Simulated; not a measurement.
Results of a calculation; reference values are marked as such.
All-electron atom: Md in [Rn] 5f13 7s1 6d1 (not the ground configuration). Level of theory: Dirac Kohn-Sham, LDA (Slater exchange, VWN5 correlation), spin-unpolarised, spherical densities, finite nucleus; open shells are shared between the two j in proportion to 2j + 1; Fermi nuclear charge, rms radius 5.89 fm (estimated from 0.836 A^(1/3) + 0.57 fm) (a radial shooting solver on a logarithmic mesh with Libxc functionals).

Normalised radial functions P(r) = r R(r) (large component), r in bohr:

r,6d3/2,7p3/2
0.001934,0.0001,0.0011
0.002728,0.0002,0.0019
0.003817,0.0004,0.0034
0.005385,0.0009,0.0060
0.007595,0.0020,0.0101
0.01063,0.0043,0.0159
0.01499,0.0093,0.0236
0.02098,0.0188,0.0308
0.02959,0.0362,0.0329
0.04141,0.0615,0.0226
0.05841,0.0884,-0.0052
0.0824,0.0923,-0.0378
0.1153,0.0412,-0.0404
0.1626,-0.0649,0.0098
0.2276,-0.1318,0.0611
0.321,-0.0453,0.0234
0.4492,0.1394,-0.0722
0.6337,0.1883,-0.0673
0.8939,-0.0187,0.0690
1.251,-0.3009,0.1583
1.764,-0.4813,0.0860
2.469,-0.5145,-0.1024
3.483,-0.4512,-0.3039
4.873,-0.3427,-0.4121
6.874,-0.2151,-0.3795
9.697,-0.1039,-0.2400
13.57,-0.0359,-0.1007
19.14,-0.0073,-0.0240

6d3/2: eigenvalue -1.062 eV, 3 radial nodes at r = 0.133, 0.350, 0.874 bohr, <r> = 3.82 bohr, 90 % of the charge inside 6.65 bohr. 7p3/2 (empty): eigenvalue -1.027 eV, 5 radial nodes at r = 0.0554, 0.155, 0.349, 0.764, 2.09 bohr, <r> = 6.69 bohr, 90 % of the charge inside 10.3 bohr.

Time and hardware: the run behind this took 0.19 s of wall time on one thread (processor not recorded).
